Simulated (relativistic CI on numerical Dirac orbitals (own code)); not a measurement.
One change at a time: Db¹⁰⁴⁺

Base calculation: Dirac-Coulomb-Breit CI, KLI orbitals optimised for each configuration, a model potential for QED.

Configurations in the expansion: 1s, 2s, 2p, 3s, 3p, 3d, 4s, 4p, 4d, 4f, 5s, 5p, 5d, 5f, 5g, 6s, 6p, 6d. Levels of other configurations are missing.

The lowest level and the first level of each name with at least 55 % of one term (blank where a level has no safe partner in the second run):

| Level | Base (eV) | Shift (eV) |
| --- | --- | --- |
| 1s 2S_1/2 | 0 | 0 |
| 2p 2P°_1/2 | 133592 | +398 |
| 2s 2S_1/2 | 133793 | +336 |
| 2p 2P°_3/2 | 142476 | +403 |
| 3p 2P°_1/2 | 161245 | +417 |
| 3s 2S_1/2 | 161304 | +399 |
| 3d 2D_3/2 | 163889 | +424 |
| 3p 2P°_3/2 | 163895 | +418 |
| 3d 2D_5/2 | 164496 | +423 |
| 4p 2P°_1/2 | 170506 | +421 |
| 4s 2S_1/2 | 170530 | +414 |
| 4d 2D_3/2 | 171601 | +424 |
| 4p 2P°_3/2 | 171603 | +421 |
| 4f 2F°_5/2 | 171859 | +424 |

(1) One thing was changed in a second run, which moved the levels as shown. Which?
A. non-relativistic limit
B. Breit term removed
C. configuration mixing switched off
D. QED terms removed

Answers

(1) D. QED terms removed. QED shifts follow the density of s (and p1/2) electrons at the nucleus, so configurations move by their count of such electrons; where none moves, the smaller shifts of p3/2 electrons and of j = l + 1/2 against j = l − 1/2 set the pattern.

Of two timed runs behind this, the shorter needed 0.23 s of wall time and the longer 1.5 s, on one thread (processor not recorded).
